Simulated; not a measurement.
The numbers below are computed, except where a source is named.
At, configuration [Hg] 6p(up 2.75, down 2.25) (fractional occupations, a model configuration). Code: a radial shooting solver on a logarithmic mesh with Libxc functionals. Model: scalar-relativistic Kohn-Sham, LDA (Slater exchange, Perdew-Wang correlation), spin-polarised, spherical densities, point nucleus.

Normalised radial functions P(r) = r R(r), r in bohr:

r	5d up	6s down
0.002325	0.0001	0.0717
0.003697	0.0005	0.0884
0.005833	0.0016	0.0973
0.009203	0.0053	0.0854
0.01452	0.0167	0.0352
0.02291	0.0490	-0.0572
0.03614	0.1270	-0.1422
0.05703	0.2672	-0.0964
0.0907	0.3887	0.1253
0.1431	0.2150	0.1768
0.2258	-0.3410	-0.1894
0.3562	-0.5115	-0.1779
0.562	0.3172	0.3978
0.8867	1.0572	0.0920
1.399	0.7868	-0.7411
2.225	0.2374	-0.7000
3.511	0.0279	-0.2284
5.539	0.0009	-0.0249
8.739	0.0000	-0.0006

5d up: eigenvalue -39.765 eV, 2 radial nodes at r = 0.174, 0.490 bohr, <r> = 1.12 bohr, 90 % of the charge inside 1.67 bohr. 6s down: eigenvalue -19.547 eV, 5 radial nodes at r = 0.0176, 0.0714, 0.184, 0.411, 0.929 bohr, <r> = 1.95 bohr, 90 % of the charge inside 2.82 bohr.

Run time: the calculation behind this took 0.41 s on one thread (processor not recorded).
